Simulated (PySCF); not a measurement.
Several orderings of computed values.

Species are written as SMILES; each is one conformer at its optimised geometry, gas phase, non-relativistic unless stated. Electronic properties by PySCF.

The conformers computed, where there is a choice (atom-mapped SMILES and torsion angles):
- `[SiH3:1][Si@@:2]1([SiH2:3][SH:4])[SiH2:5][CH2:6][S:7]1`: Si1–Si2–Si3–S4 56°, H–S4–Si3–Si2 -179°
- `[Cl:1][CH2:2][CH2:3][CH2:4][SiH2:5][CH:6]([Cl:7])[Cl:8]`: Cl1–C2–C3–C4 65°, C2–C3–C4–Si5 180°, C3–C4–Si5–C6 -178°, C4–Si5–C6–Cl7 59°
- `[CH3:1][C@@:2]([SiH3:3])([Cl:4])[CH2:5][CH:6]([Cl:7])[Cl:8]`: C1–C2–C5–C6 -176°, C2–C5–C6–Cl7 -76°
- `[CH3:1][c:2]1[cH:3][cH:4][s:5][c:6]1[N:7]([SiH3:8])[SiH3:9]`: S5–C6–N7–Si8 -51°
- `[CH2:1]=[CH:2][Si@@H:3]([SiH2:4][NH2:5])[N:6]([CH3:7])[CH3:8]`: C1–C2–Si3–Si4 161°, C2–Si3–Si4–N5 -77°, C2–Si3–N6–C7 -37°, H–N5–Si4–Si3 46°, H–N5–Si4–Si3 -175°
- `[CH3:1][C@H:2]([SiH2:3][F:4])[SiH2:5][CH2:6][SiH3:7]`: C1–C2–Si3–F4 178°, C1–C2–Si5–C6 -57°, C2–Si5–C6–Si7 179°
- `[F:1][C:2]([F:3])([F:4])[CH2:5][SiH2:6][PH:7][SiH2:8][SiH3:9]`: F1–C2–C5–Si6 -179°, C2–C5–Si6–P7 175°, C5–Si6–P7–Si8 171°, Si6–P7–Si8–Si9 74°
- `[CH2:1][C@H:2]([OH:3])[CH2:4][CH:5]=[CH2:6]`: C1–C2–C4–C5 -179°, C2–C4–C5–C6 -112°, H–O3–C2–C1 -55°

The conformers of `O=C(O)[SiH2]/C(F)=C/[SiH2]O[SiH3]`, `CC(=O)[Si@@H]1C[SiH2][SiH2][SiH2]1` and `C#C[SiH2]N[C@@H]1CCS[SiH2]1` aren't listed.

**Question.** Rank by dipole moment, highest first (PBE0/pcSseg-1 at GFN2-xTB geometries).
A. `C(CCl)C[SiH2]C(Cl)Cl`
B. `c1csc(c1C)N([SiH3])[SiH3]`
C. `C[C@H]([SiH2]F)[SiH2]C[SiH3]`
D. `[SiH3][Si@@]1([SiH2]S)[SiH2]CS1`
E. `C=C[Si@@H]([SiH2]N)N(C)C`
F. `ClC(Cl)C[C@]([SiH3])(Cl)C`

**Answer.** A (3.19 D), C (2.51 D), F (2.05 D), D (1.30 D), E (1.06 D), B (0.85 D).

**Question.** By how much do the two ends of that ranking differ?

**Answer.** By 2.34 D, between `ClCCC[SiH2]C(Cl)Cl` and `Cc1ccsc1N([SiH3])[SiH3]`.

**Question.** Rank by HOMO–LUMO gap, highest first (PBE0/pcSseg-1 at GFN2-xTB geometries).
A. `C([SiH3])[SiH2][C@H](C)[SiH2]F`
B. `CC(=O)[Si@@H]1C[SiH2][SiH2][SiH2]1`
C. `C#C[SiH2]N[C@@H]1CCS[SiH2]1`
D. `O=C(O)[SiH2]/C(F)=C/[SiH2]O[SiH3]`
E. `C=C[Si@@H]([SiH2]N)N(C)C`

**Answer.** A (8.11 eV), D (6.69 eV), C (6.34 eV), B (5.51 eV), E (5.12 eV).

**Question.** Give the two extremes of that set in kcal/mol.

**Answer.** `C=C[Si@@H]([SiH2]N)N(C)C`: 118 kcal/mol; `C[C@H]([SiH2]F)[SiH2]C[SiH3]`: 187 kcal/mol.

**Question.** Rank by smallest rotational constant, lowest first (GFN2-xTB).
A. `O[C@@H]([CH2])CC=C` [radical]
B. `C[C@@]([SiH3])(Cl)CC(Cl)Cl`
C. `[SiH3][Si@@]1([SiH2]S)[SiH2]CS1`
D. `ClCCC[SiH2]C(Cl)Cl`
E. `FC(F)(F)C[SiH2]P[SiH2][SiH3]`

**Answer.** E (0.274 GHz), D (0.377 GHz), C (0.497 GHz), B (0.554 GHz), A (1.865 GHz).

**Question.** Rank by HOMO energy, highest first (PBE0/pcSseg-1 at GFN2-xTB geometries).
A. `C#C[SiH2]N[C@H]1[SiH2]SCC1`
B. `C[C@H]([SiH2]F)[SiH2]C[SiH3]`
C. `FC(F)(F)C[SiH2]P[SiH2][SiH3]`
D. `F/C(=C\[SiH2]O[SiH3])[SiH2]C(=O)O`

**Answer.** A (-6.74 eV), C (-7.56 eV), D (-7.81 eV), B (-8.07 eV).

Run times: 11 timed runs behind this (inputs of 15 to 22 atoms) took 45 s to 2.2 min of wall time each (median 73 s), on one thread of various Arm Neoverse and Intel Xeon processors. The hosts were shared with other jobs, which can slow a run.
